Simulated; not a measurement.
Program: an electronic-structure code. Geometries: PBE0-D4/def2-TZVP. ΔE: electronic, gas phase. CCSD(T)/CBS is the MP2 limit (def2-TZVPP, def2-QZVPP) plus CCSD(T) − MP2 in def2-TZVPP, frozen cores. This one scheme is used for every species. Functionals use def2-TZVPP. For Se outer-core shells are correlated without core-valence functions, which leaves a few kJ/mol of doubt a bond. Scalar relativity is left out up to krypton. Each species was taken in one conformer, which may not be the lowest.

`B[Se]C=C` + orthosilicic acid → `C=CO[Si](O)(O)O` + `B[SeH]`  (substitution at a C–Se bond)

| level | ΔE (eV) |
| --- | --- |
| PBE-D4 | 0.35 |
| PBE | 0.37 |

Q: What does CCSD(T)/CBS give? (Best estimate.)

A: The calculation gave: +0.41 eV. The listed levels differ from it by -0.06, -0.04 eV.

Largest T1 diagnostic among the species: 0.013.

In def2-TZVPP, CCSD(T) changes the Hartree–Fock value by +0.16 eV (the triples alone add +0.02 eV) and MP2 changes it by +0.26 eV.

CCSD(T)/CBS has its own doubt, a few kJ/mol and more with outer-core shells, so smaller differences from it don't rank the levels.

Wall-clock times of runs on species here: PBE0-D4/def2-TZVP vibrational analysis (3 runs), 31 s to 4.1 min each. They ran on 2 threads of Arm Neoverse V2 (where recorded). Some shared hosts; development build.
